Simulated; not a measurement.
Co IV, 24 electrons, occupied as [Ne] 3s1 3p6 3d7 (not the ground configuration).

All-electron calculation, scalar-relativistic Kohn-Sham, Wu-Cohen GGA, spin-polarised, spherical densities, point nucleus; open shells are filled with parallel spins first. Program: a radial shooting solver on a logarithmic mesh with Libxc functionals.

Energy parts (Ry):
| part | energy |
|---|---|
| total | -2774.25739 |
| kinetic | 2810.11289 |
| electron-nucleus | -6579.23357 |
| Hartree | 1110.57058 |
| exchange-correlation | -115.70728 |

Orbitals (lengths in bohr, moments of r in powers of bohr):
| orbital | occ. | eigenvalue (Ry) | <r> |
|---|---|---|---|
| 1s up | 1 | -561.1872 | 0.05620 |
| 1s down | 1 | -561.1393 | 0.05620 |
| 2s up | 1 | -69.14054 | 0.2557 |
| 2s down | 1 | -68.96702 | 0.2554 |
| 2p up | 3 | -59.69388 | 0.2250 |
| 2p down | 3 | -59.55119 | 0.2247 |
| 3s up | 1 | -10.59006 | 0.7655 |
| 3s down | 0 | -10.19210 | 0.7702 |
| 3p up | 3 | -7.87369 | 0.8001 |
| 3p down | 3 | -7.49147 | 0.8076 |
| 3d up | 5 | -3.54317 | 0.9168 |
| 3d down | 2 | -3.20096 | 0.9500 |
| 4s up | 0 | -2.42301 | 2.157 |
| 4s down | 0 | -2.32608 | 2.211 |
| 4p up | 0 | -1.85106 | 2.477 |
| 4p down | 0 | -1.77809 | 2.547 |

The highest occupied level is 3d down at -43.551 eV. The configuration is held as typed, so some empty levels lie below it. The density falls to 0.001 e/bohr^3 at r = 2.72 bohr. Summed over all electrons, <r^2> = 13.33 bohr^2, which gives a Langevin (diamagnetic) susceptibility term of -10.6 x 10^-6 cm^3/mol.

Run time: the calculation behind this needed 0.16 s of wall time on one thread (processor not recorded).
